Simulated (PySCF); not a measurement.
Caution: the restricted solution is unstable towards spin-unrestricted or complex orbitals, so a lower solution exists and this singlet may not be the ground state. This singlet is an excited state, 0.59 eV above the relaxed triplet at the level frozen-core CCSD(T)/cc-pVTZ.

Computed with PySCF 2.14.0 with PBE-D3(BJ)/def2-TZVP // B3LYP-D3(BJ)/def2-TZVP.

```python
import json, numpy as np
from pyscf import gto, dft
from fastk import lowrank_exchange
atoms = """
C     -1.436566     0.040152    -0.160115
C     -0.026055     0.136747    -0.164558
Al     1.820155     0.093422    -0.218751
H     -2.003343     0.548012    -0.951836
H     -1.965185     0.071513     0.801945
H     -1.418694    -1.042426    -0.454640
H      2.558469     1.442182     0.131080
H      2.471214    -1.289605    -0.609068
"""
def scf(charge, spin, dm0=None):
    mol = gto.M(atom=atoms, basis='def2-tzvp', ecp={}, charge=charge, spin=spin, verbose=4, max_memory=1890)
    mf = dft.KS(mol, xc='pbe').density_fit(auxbasis="def2-universal-jkfit")
    mf.disp = 'd3bj'
    mf.grids.level = 3
    mf.conv_tol = 1e-8
    mf.max_cycle = 60
    mf.kernel(dm0)
    if not mf.converged:
        mf = mf.newton().run(mf.mo_coeff, mf.mo_occ).undo_soscf()
    return mf
mf = scf(0, 0)
lowrank_exchange(mf)  # same exchange matrices as the stock routine, built faster for response steps
e, occ = np.ravel(mf.mo_energy), np.ravel(mf.mo_occ)
ev = 27.211386245988
occupied, empty = np.sort(e[occ > 0]) * ev, np.sort(e[occ == 0]) * ev
print("highest occupied levels (eV):", np.round(occupied[-6:], 3))
print("lowest empty levels (eV):", np.round(empty[:6], 3))
res = dict(converged=bool(mf.converged), energy=mf.e_tot, dispersion=float(mf.get_dispersion()) if mf.do_disp() else 0.0, nlc=bool(mf.do_nlc()), nao=mf.mol.nao, cycles=mf.cycles,
           occupied=occupied[-8:].tolist(), empty=empty[:8].tolist(), dipole=mf.dip_moment().tolist(), s2=float(mf.spin_square()[0]),
           mulliken=mf.mulliken_pop(verbose=3)[1].tolist(), meta_lowdin=mf.mulliken_meta(verbose=3)[1].tolist())
mf.grids = dft.gen_grid.Grids(mf.mol).set(level=1).build()  # coarser grid for the response steps
res["stable_to_uks"] = bool(mf.stability(internal=False, external=True, return_status=True)[3])
json.dump(res, open("result.json", "w"))
```

Output (fastk is a local helper that only speeds up exchange builds; the second block of atomic charges is the meta-Löwdin one):

```
nuclear repulsion = 81.4379770502313
number of shells = 55
number of NR pGTOs = 195
number of NR cGTOs = 129
basis = def2-tzvp
ecp = {}

******** <class 'pyscf.df.df_jk.DFRKS'> ********
method = DFRKS
initial guess = minao
damping factor = 0
level_shift factor = 0
DIIS = <class 'pyscf.scf.diis.CDIIS'>
diis_start_cycle = 1
diis_space = 8
diis_damp = 0
SCF conv_tol = 1e-08
SCF conv_tol_grad = None
SCF max_cycles = 60
direct_scf = False
XC library pyscf.dft.libxc version 7.1.2
    S. Lehtola, C. Steigemann, M. J. T. Oliveira, and M. A. L. Marques,  SoftwareX 7, 1–5 (2018)
XC functionals = pbe
    J. P. Perdew, K. Burke, and M. Ernzerhof,  Phys. Rev. Lett. 77, 3865 (1996)
    J. P. Perdew, K. Burke, and M. Ernzerhof,  Phys. Rev. Lett. 78, 1396 (1997)
    J. P. Perdew, K. Burke, and M. Ernzerhof,  Phys. Rev. Lett. 77, 3865 (1996)
    J. P. Perdew, K. Burke, and M. Ernzerhof,  Phys. Rev. Lett. 78, 1396 (1997)
radial grids:
    Treutler-Ahlrichs [JCP 102, 346 (1995); DOI:10.1063/1.469408] (M4) radial grids

becke partition: Becke, JCP 88, 2547 (1988); DOI:10.1063/1.454033
grids dens level: 3
symmetrized grids: False
small_rho_cutoff = 0
Initial guess from minao.
tot grids = 96456
Calc dispersion correction with DFTD3.
Parameters: xc=pbe, version=d3bj, atm=False
init E= -321.252367436018
  HOMO = -0.221016778131581  LUMO = -0.18966391757975  gap/eV = 0.85315
cycle= 1 E= -321.240815461338  delta_E= 0.0116  |g|= 0.375  |ddm|= 2.14
  HOMO = -0.110352396937856  LUMO = -0.0809806508350448  gap/eV = 0.79925
cycle= 2 E= -321.117411905219  delta_E= 0.123  |g|= 0.701  |ddm|= 0.87
  HOMO = -0.182515702874858  LUMO = -0.162863157750371  gap/eV = 0.53477
cycle= 3 E= -321.253191384376  delta_E= -0.136  |g|= 0.263  |ddm|= 0.772
  HOMO = -0.163703497340876  LUMO = -0.144332174002284  gap/eV = 0.52712
cycle= 4 E= -321.281759456629  delta_E= -0.0286  |g|= 0.0395  |ddm|= 0.252
  HOMO = -0.16731229537596  LUMO = -0.147369886627179  gap/eV = 0.54266
cycle= 5 E= -321.282032187481  delta_E= -0.000273  |g|= 0.0202  |ddm|= 0.0513
  HOMO = -0.166262708297029  LUMO = -0.146461375290123  gap/eV = 0.53882
cycle= 6 E= -321.282180919458  delta_E= -0.000149  |g|= 0.0039  |ddm|= 0.0259
  HOMO = -0.166240619260578  LUMO = -0.146401126685007  gap/eV = 0.53986
cycle= 7 E= -321.282186669337  delta_E= -5.75e-06  |g|= 0.000858  |ddm|= 0.00463
  HOMO = -0.166307627828567  LUMO = -0.146484051079624  gap/eV = 0.53943
cycle= 8 E= -321.28218691087  delta_E= -2.42e-07  |g|= 0.000318  |ddm|= 0.000937
  HOMO = -0.166322237336999  LUMO = -0.146499093205243  gap/eV = 0.53942
cycle= 9 E= -321.282186950322  delta_E= -3.95e-08  |g|= 4.7e-05  |ddm|= 0.000343
  HOMO = -0.166318054920786  LUMO = -0.146494729152073  gap/eV = 0.53942
cycle= 10 E= -321.282186951202  delta_E= -8.8e-10  |g|= 1.13e-05  |ddm|= 6.44e-05
  HOMO = -0.166315982138837  LUMO = -0.146492516336262  gap/eV = 0.53942
Extra cycle  E= -321.282186951063  delta_E= 1.39e-10  |g|= 2.27e-05  |ddm|= 3.25e-05
converged SCF energy = -321.282186951063
highest occupied levels (eV): [-11.119 -10.908 -10.311  -8.008  -7.221  -4.526]
lowest empty levels (eV): [-3.986 -1.121  0.137  0.591  0.924  1.492]
Calc dispersion correction with DFTD3.
Parameters: xc=pbe, version=d3bj, atm=False
Dipole moment(X, Y, Z, Debye): -2.33540, -0.44876, -0.07194
 ** Mulliken atomic charges  **
charge of    0C =     -0.28595
charge of    1C =     -0.22194
charge of    2Al =      0.18192
charge of    3H =      0.14826
charge of    4H =      0.14826
charge of    5H =      0.18424
charge of    6H =     -0.07727
charge of    7H =     -0.07753
 ** Mulliken atomic charges  **
charge of    0C =     -0.31727
charge of    1C =     -0.17334
charge of    2Al =      0.21174
charge of    3H =      0.13083
charge of    4H =      0.13084
charge of    5H =      0.21444
charge of    6H =     -0.09769
charge of    7H =     -0.09953
tot grids = 29072
rhf_real2complex: lowest eigs of H = [0.01983369 0.11898875 0.12519518]
<class 'pyscf.df.df_jk.DFRKS'> wavefunction is stable in the real -> complex stability analysis
rhf_external: lowest eigs of H = [-0.02963882  0.07951773  0.09955653]
<class 'pyscf.df.df_jk.DFRKS'> wavefunction has an RHF/RKS -> UHF/UKS instability
```

Cost: about 13 core-seconds (a rough figure).
